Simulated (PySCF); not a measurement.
## C2H8BGaO4

C2H8BGaO4 is a molecule, neutral, singlet. The structure, one conformer, was relaxed in the gas phase by PBE0-D3(BJ)/def2-SVP. No frequency run checks that it is a minimum.

SMILES: CO[B](OC)[Ga]([OH])[OH]

Coordinates in Å:
```
O1     -0.841    3.317    0.263
Ga2    -0.946    1.538    0.453
O3     -2.422    1.132    1.393
B4      0.315    0.005   -0.210
O5      1.402    0.390   -0.921
C6      2.344   -0.532   -1.424
O7      0.102   -1.306    0.037
C8     -0.976   -1.827    0.779
H9     -0.076    3.625   -0.233
H10    -2.938    1.902    1.656
H11     3.353   -0.124   -1.262
H12     2.260   -1.512   -0.932
H13     2.193   -0.664   -2.507
H14    -0.583   -2.384    1.643
H15    -1.542   -2.529    0.147
H16    -1.658   -1.040    1.140
```

Shieldings: GIAO PBE0/pcSseg-1. Shifts are against computed references at the same level: C TMS (σ 184.4 ppm), H TMS (σ 31.27 ppm). Core levels by delta-SCF with SCAN, pcX-2 on the ionised atom and pcseg-1 elsewhere, spin-free X2C; from the vacuum level, for chosen atoms.

**Question.** Give the shieldings and core levels atom by atom.

**Answer.** 
```csv
atoms,bonded to,σ (ppm),δ (ppm),core level (eV)
O1,1 Ga + 1 H,246.3,-,1s 537.24
Ga2,1 B + 2 O,1418.7,-,-
O3,1 Ga + 1 H,250.6,-,1s 537.21
B4,1 Ga + 2 O,72.9,-,1s 196.90
O5,1 B + 1 C,202.7,-,-
C6,1 O + 3 H,133.4,51.0,-
O7,1 B + 1 C,184.4,-,-
C8,1 O + 3 H,127.4,57.0,-
H9,1 O,28.53,2.74,-
H10,1 O,28.83,2.44,-
H11 H12 H13,1 C,27.54,3.73,-
H14 H15 H16,1 C,27.11,4.16,-
```

Values are those of this one static structure, with the three H of a rotating XH3 group averaged; atoms that internal rotation interchanges would show their mean in an NMR spectrum.

**Question.** By PBE0/def2-SVP (TDDFT singlets, Tamm-Dancoff triplets), where does absorption start?

**Answer.** The lowest singlet lies at 5.47 eV (f 0.027), the strongest of the first 6 at 6.57 eV (f 0.068), the lowest triplet at 4.52 eV.

Shieldings and excitations lack spin-orbit coupling, which matters at and next to atoms heavier than Zn. Without diffuse functions high-lying states come out too high.

Run times: 3 timed runs behind this (inputs of 16 atoms) took 47 to 77 s of wall time each, on one thread of Arm Neoverse N1. For example: TDDFT PBE0/def2-SVP, 47 s; PBE0/pcSseg-1 NMR shielding, 52 s. Each time covers all that its run computed. The hosts were shared with other jobs, which can slow a run.
